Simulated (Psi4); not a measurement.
Someone meant to run CCSD/STO-3G (Psi4) on H$_{7}$OSi$_{2}$ (SMILES [SiH3][OH+][SiH3]), charge +1, singlet, geometry from GFN2-xTB.

Psi4 was given this input:
```
memory 2 GB

molecule mol {
1 1
Si
O  1 1.804361
Si 2 1.804763 1 133.136575
H  1 1.455034 2 98.685502 3 -157.561268
H  1 1.451598 4 117.357663 2 -105.779746
H  1 1.454293 5 116.728607 4 146.478126
H  2 0.965208 1 113.157313 5 151.499086
H  3 1.454260 2 101.611667 7 89.364404
H  3 1.455043 8 117.046026 2 106.102995
H  3 1.451621 8 116.739287 9 146.589616
}

set {
  basis sto-3g
  reference rhf
  basis_set df
}

energy('ccsd')
print_variables()
```

The log (banner, timings and long lists left out):

```
Error: option BASIS_SET is not contained in the list of available options.

Error: option BASIS_SET is not contained in the list of available options.

Did you mean?

Did you mean?

Traceback (most recent call last):
  File "psi4", line 375, in <module>
  File "<string>", line 31, in <module>

RuntimeError:
Fatal Error: BASIS_SET is not a valid option.
The most recent 5 function calls were:

psi::PsiException::PsiException(std::__cxx11::basic_string<char, std::char_traits<char>, std::allocator<char> >, char const*, int)

Printing out the relevant lines from the Psithon --> Python processed input file:
    H  3 1.451621 8 116.739287 9 146.589616
    ""","mol")
    core.IO.set_default_namespace("mol")
    core.set_global_option("BASIS", "sto-3g")
    core.set_global_option("REFERENCE", "rhf")
--> core.set_global_option("BASIS_SET", "df")
    energy('ccsd')
    print_variables()

!----------------------------------------------------------------------------------!
!                                                                                  !
! Fatal Error: BASIS_SET is not a valid option.                                    !
! The most recent 5 function calls were:                                           !
! psi::PsiException::PsiException(std::__cxx11::basic_string<char,                 !
!     std::char_traits<char>, std::allocator<char> >, char const*, int)            !
!                                                                                  !
!----------------------------------------------------------------------------------!
```

Problem. Diagnose this run.

Solution. An option was typed that Psi4 doesn't have. The program stops before any SCF cycle: `Fatal Error: BASIS_SET is not a valid option.`. Mend: drop it, or use the name from the manual with a value that fits.
```diff
   reference rhf
-  basis_set df
 }
```
The mended run converges to -649.19439 Eh.
